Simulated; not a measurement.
Results of a calculation; reference values are marked as such.
All-electron atom: Te4+ in [Kr] 4d10 5d2 (not the ground configuration).

Code: a radial shooting solver on a logarithmic mesh with Libxc functionals. Model: scalar-relativistic Kohn-Sham, PBEsol, spin-polarised, spherical densities, finite nucleus; open shells are filled with parallel spins first (spin-orbit coupling, left out, can overturn this in heavy ions); Fermi nuclear charge, rms radius 4.7423 fm.

Energy parts (eV):
part                       energy
total                 -184656.823
kinetic                193452.012
electron-nucleus      -444354.387
Hartree                 70900.684
exchange-correlation    -4655.131

Orbitals (lengths in bohr, moments of r in powers of bohr; r(max) is where P^2 peaks):
orbital  occ.  eigenvalue (eV)   r(max)
1s up       1        -31663.37  0.01794
1s down     1        -31663.37  0.01794
2s up       1        -4899.389   0.1014
2s down     1        -4899.312   0.1014
2p up       3        -4404.423  0.08124
2p down     3        -4404.363  0.08124
3s up       1        -1015.836   0.2928
3s down     1        -1015.792   0.2928
3p up       3        -854.9138   0.2864
3p down     3        -854.8649   0.2864
3d up       5        -611.3274   0.2378
3d down     5        -611.2578   0.2378
4s up       1        -214.9982   0.7006
4s down     1        -214.8369   0.7007
4p up       3        -164.9815   0.7374
4p down     3        -164.8216   0.7375
4d up       5         -91.7819   0.8083
4d down     5         -91.5692   0.8083
5s up       0         -58.4152    1.677
5s down     0         -57.0630    1.661
5p up       0         -46.2920    1.910
5p down     0         -44.4995    1.878
5d up       2         -30.1468    2.475

The highest occupied level is 5d up at -30.147 eV. The configuration is held as typed, so some empty levels lie below it. Spin moment in Bohr magnetons: 2. The spin density at the nucleus is -0.0453 e/bohr^3 (1s -0.0171, 2s -0.1734, 3s -0.0169, 4s 0.1622). The density falls to 0.001 e/bohr^3 at r = 4.12 bohr.

The calculation behind this needed 0.2 s (wall time) on one thread (processor not recorded).
